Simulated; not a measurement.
All-electron atom: W VI in [Xe] 4f14 5d1 (the NIST ground configuration). Method: scalar-relativistic Kohn-Sham, PBE, spin-polarised, spherical densities, finite nucleus; open shells are filled with parallel spins first (spin-orbit coupling, left out, can overturn this in heavy ions); Fermi nuclear charge, rms radius 5.3658 fm; computed with a radial shooting solver on a logarithmic mesh with Libxc functionals.

Unscreened Slater integrals over Kohn-Sham orbitals (hartree). They are taken over the spin-up orbitals.

| integral | value |
|---|---|
| F0(5d,5d) | 0.56750 |
| F2(5d,5d) | 0.30303 |
| F4(5d,5d) | 0.20328 |
| F0(5d,4f) | 0.71864 |
| F2(5d,4f) | 0.18105 |
| F4(5d,4f) | 0.087519 |
| G1(5d,4f) | 0.070717 |
| G3(5d,4f) | 0.062764 |
| G5(5d,4f) | 0.049224 |
| F0(5d,5p) | 0.63521 |
| F2(5d,5p) | 0.32178 |
| G1(5d,5p) | 0.38697 |
| G3(5d,5p) | 0.24143 |
| F0(5d,5s) | 0.66070 |
| G2(5d,5s) | 0.25464 |
| F0(4f,4f) | 1.5278 |
| F2(4f,4f) | 0.73872 |
| F4(4f,4f) | 0.46604 |
| F6(4f,4f) | 0.33601 |
| F0(4f,5p) | 0.90565 |
| F2(4f,5p) | 0.29386 |
| G2(4f,5p) | 0.12988 |
| G4(4f,5p) | 0.10519 |
| F0(4f,5s) | 1.0111 |
| G3(4f,5s) | 0.16033 |
| F0(5p,5p) | 0.74439 |
| F2(5p,5p) | 0.40419 |
| F0(5p,5s) | 0.79162 |
| G1(5p,5s) | 0.53138 |
| F0(5s,5s) | 0.85263 |

Derived for the open shells (J is the average intra-shell exchange parameter used in DFT+U). 5d: Racah B = F2/49 - 5 F4/441 = 0.003880 hartree, C = 35 F4/441 = 0.01613 hartree, C/B = 4.16, F4/F2 = 0.671, J = (F2 + F4)/14 = 0.03617 hartree.

Time and hardware: the calculation behind this took 0.34 s of wall time on one thread (processor not recorded).
